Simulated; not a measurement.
Trend from Be+ to Ra+: ionisation energy by Delta-SCF between NIST ground configurations, and size. Calculated with a radial shooting solver on a logarithmic mesh with Libxc functionals: Dirac Kohn-Sham, PBE, spin-unpolarised, spherical densities, finite nucleus; Fermi nuclear charge, rms radius of each element as measured or else 0.836 A^(1/3) + 0.57 fm.

| species | configuration | IE (eV) | NIST (eV) | kind | r at 0.001 e/bohr^3 (bohr) |
|---|---|---|---|---|---|
| Be+ | [He] 2s1 | 17.948 | 18.211 | exp. | 3.46 |
| Mg+ | [Ne] 3s1 | 15.025 | 15.035 | exp. | 3.81 |
| Ca+ | [Ar] 4s1 | 11.820 | 11.872 | exp. | 4.30 |
| Sr+ | [Kr] 5s1 | 11.005 | 11.030 | exp. | 4.47 |
| Ba+ | [Xe] 6s1 | 9.978 | 10.004 | exp. | 4.71 |
| Ra+ | [Rn] 7s1 | 10.123 | 10.147 | exp. | 4.78 |

Reference values: NIST Atomic Spectra Database (exp. = measured, semi-emp. = semi-empirical, theory = theoretical value adopted there). Spin polarisation and multiplet splitting are left out, so open shells lie too high by an amount that depends on their filling.

Beside tabulated values, note that spin-unpolarised runs miss the spin-polarisation part of the exchange energy of open shells.

Timing: 12 timed runs behind this took 0.03 to 0.23 s of wall time each (median 0.11 s), on one thread (processor not recorded).
